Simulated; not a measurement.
Ideal-gas functions of AlB₂H₅O (`BB[O][AlH2]`) at 298.15 K and 1 bar, from a frequency run at PBE0-D4/def2-TZVP.

Molar mass 69.64 g/mol, point group Cs (symmetry number 1), electronic degeneracy 1, moments of inertia 18.274, 202.8, 208.98 u Å². Harmonic wavenumbers (cm⁻¹, unscaled): 77, 91, 145, 224, 298, 465, 553, 606, 610, 773, 814, 915, 969, 1130, 1187, 1452, 1956, 1967, 2446, 2563, 2628.

Use S(trans) = R[1.5 ln M + 2.5 ln T − 1.1517]; rotational temperatures θ = 24.2544 K / I; S(rot) = R[ln(√π/σ · √(T³/θAθBθC)) + 1.5]; for each mode x = 1.438777 ν̃/T, S = R[x/(eˣ − 1) − ln(1 − e⁻ˣ)] and H = RT x/(eˣ − 1); 1 cm⁻¹ = 0.0119627 kJ/mol; R = 8.31446 J/(mol·K).

Task: By hand: the entropy, in J/(mol·K).

Result: Translation 161.8. Rotation: θ = 1.3273, 0.1196, 0.1161 K, giving 104.9. Vibration, mode by mode: 16.59, 15.22, 11.45, 8.06, 5.98, 3.15, 2.25, 1.84, 1.81, 0.96, 0.82, 0.55, 0.44, 0.23, 0.18, 0.06, 0.01, 0.01, 0.00, 0.00, 0.00, in all 69.6. Electronic 0.0. Sum 336.3 J/(mol·K).

Task: By hand: H − E and G − E in kJ/mol, counted from the electronic energy.

Result: Zero-point energy ½ × 21869 × 0.0119627 = 130.8; thermal vibration 11.0; translation, rotation and pV give 4 RT = 9.9. H − E = 151.7 kJ/mol, and G − E = 151.7 − 298.15 × 336.3/1000 = 51.4 kJ/mol.

Vibration gives 21 % of the entropy, 43.3 J/(mol·K) of it from the modes under 150 cm⁻¹: soft modes count most, and the harmonic formula is weakest for them. The sum counts one conformer and one mirror image; others add a mixing term.

Wall times of runs on this molecule (9 atoms): PBE0-D4/def2-TZVP relaxation, 30 s; PBE0-D4/def2-TZVP vibrational analysis, 1.8 min. They ran on 2 threads of Arm Neoverse V1. The hosts were shared, and the program was a development build.
